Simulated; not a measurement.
Reactions of `CC1=CC(C(F)(F)F)=[O+][Ti-]([Cl])([Cl])([Cl])[O]1`.

Isolated molecules relaxed with PBE0-D4/def2-TZVP; ΔE leaves out vibrations. CBS: MP2 limit from def2 TZ/QZ plus the TZ coupled-cluster correction, frozen cores. This one scheme is used for every species. Functionals use def2-TZVPP. Elements past krypton have def2 core potentials. For Ga, In, Ti outer-core shells are correlated without core-valence functions, which leaves a few kJ/mol of doubt a bond. Scalar relativity is left out up to krypton. One conformer a species, not always the lowest.

```json
{"reaction": "`CC1=CC(C(F)(F)F)=[O+][Ti-]([Cl])([Cl])([Cl])[O]1` + H–F → `CC1=CC(C(F)(F)F)=[O+][Ti-]([F])([Cl])([Cl])[O]1` + HCl", "PBE0-D4 (kJ/mol)": "-18", "PBE-D4 (kJ/mol)": "-21", "MP2/CBS(def2) (kJ/mol)": "5", "r2SCAN-D4 (kJ/mol)": "-25"}
{"reaction": "`CC1=CC(C(F)(F)F)=[O+][Ti-]([Cl])([Cl])([Cl])[O]1` + `[CH3][In]([CH3])[OH]` → `CC1=CC(C(F)(F)F)=[O+][In-]([CH3])([CH3])[O]1` + `[OH][Ti]([Cl])([Cl])[Cl]`", "PBE0-D4 (kJ/mol)": "-84", "PBE-D4 (kJ/mol)": "-76", "MP2/CBS(def2) (kJ/mol)": "-88", "r2SCAN-D4 (kJ/mol)": "-83"}
{"reaction": "`CC1=CC(C(F)(F)F)=[O+][Ti-]([Cl])([Cl])([Cl])[O]1` + `[CH3][Ga]([CH3])[OH]` → `CC1=CC(C(F)(F)F)=[O+][Ga-]([CH3])([CH3])[O]1` + `[OH][Ti]([Cl])([Cl])[Cl]`", "PBE0-D4 (kJ/mol)": "-76", "PBE-D4 (kJ/mol)": "-68", "MP2/CBS(def2) (kJ/mol)": "-70", "r2SCAN-D4 (kJ/mol)": "-73"}
{"reaction": "`CC1=CC(C(F)(F)F)=[O+][Ti-]([Cl])([Cl])([Cl])[O]1` + H₂O → `CC1=CC(C(F)(F)F)=[O+][Ti-]([OH])([Cl])([Cl])[O]1` + HCl", "PBE0-D4 (kJ/mol)": "21", "PBE-D4 (kJ/mol)": "21", "MP2/CBS(def2) (kJ/mol)": "30", "r2SCAN-D4 (kJ/mol)": "19"}
```

(1) Give the CCSD(T)/CBS values in the same order. (Best estimate.)

Largest T1 diagnostic: 0.024, for `[OH][Ti]([Cl])([Cl])[Cl]`.

## Answers

(1) Computed: -10, -82, -65, 20 kJ/mol.

Wall-clock times of runs on species here (2 to 23 atoms): PBE-D4/def2-TZVPP single point (11 runs), 0.2 to 2.8 s each on 2 to 11 threads, plus one NVIDIA H100 GPU for 5 of the runs; CCSD(T)/def2-TZVPP single point (11 runs), 0.25 s to 2.3 min each on 2 to 11 threads, plus one NVIDIA H100 GPU for 5 of the runs. They ran on AMD EPYC 7R13 or Intel Xeon Platinum 8488C (where recorded). Some hosts were shared with other jobs. The program was a development build.
